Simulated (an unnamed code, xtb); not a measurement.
# A geometry optimisation of CH3AlOSn with r2SCAN-D4/def2-SVP

The starting geometry of this gas-phase singlet was built from a drawn formula by distance geometry and a force field; its bonds are those of `[CH2]=[Sn]1[O][AlH]1`.

```yaml
atoms:
  - { symbol: C, position_ang: [-1.4244, -2.0322, -1.6096] }
  - { symbol: Al, position_ang: [1.4572, 0.8136, 0.2826] }
  - { symbol: O, position_ang: [0.5732, 1.1692, -1.2838] }
  - { symbol: Sn, position_ang: [-0.2745, -0.5549, -1.0860] }
  - { symbol: H, position_ang: [-1.9894, -1.9570, -2.5548] }
  - { symbol: H, position_ang: [-1.4346, -2.9521, -1.0575] }
  - { symbol: H, position_ang: [2.7500, 0.4706, 1.1585] }
```

Question: Predict what it relaxes into with r2SCAN-D4/def2-SVP.

Answer: It keeps its bonds, and is `[CH2]=[Sn]1[O][AlH]1`. Distances that change by over a tenth: O3–Sn4 (1.93 → 2.19 Å).

The energy falls by 1.70 eV over 14 steps:

```json
{"step": "1", "E − E(last) (eV)": "1.697"}
{"step": "2", "E − E(last) (eV)": "0.797"}
{"step": "4", "E − E(last) (eV)": "0.190"}
{"step": "5", "E − E(last) (eV)": "0.085"}
{"step": "7", "E − E(last) (eV)": "0.019"}
{"step": "8", "E − E(last) (eV)": "0.008"}
{"step": "10", "E − E(last) (eV)": "0.001"}
{"step": "11", "E − E(last) (eV)": "0.000"}
{"step": "13", "E − E(last) (eV)": "0.000"}
{"step": "14", "E − E(last) (eV)": "0.000"}
```

Final geometry (Å):

```xyz
7

C    -1.2859   -2.0600   -1.6907
Al    1.5624    0.5847    0.1000
O     0.4439    0.7891   -1.1355
Sn   -0.4421   -0.9936   -0.2219
H    -1.6046   -1.5193   -2.5927
H    -1.8607   -2.9633   -1.4520
H     2.8445    1.1197    0.8422
```

From the same start GFN2-xTB ends elsewhere, differing in C1–Al2 (2.05 against 4.28 Å here).

The end wasn't checked by frequencies. Atoms past krypton carry core potentials, without spin–orbit terms. Run with the unnamed code, 58 s on 1 thread of Arm Neoverse V1, with other jobs on the host.
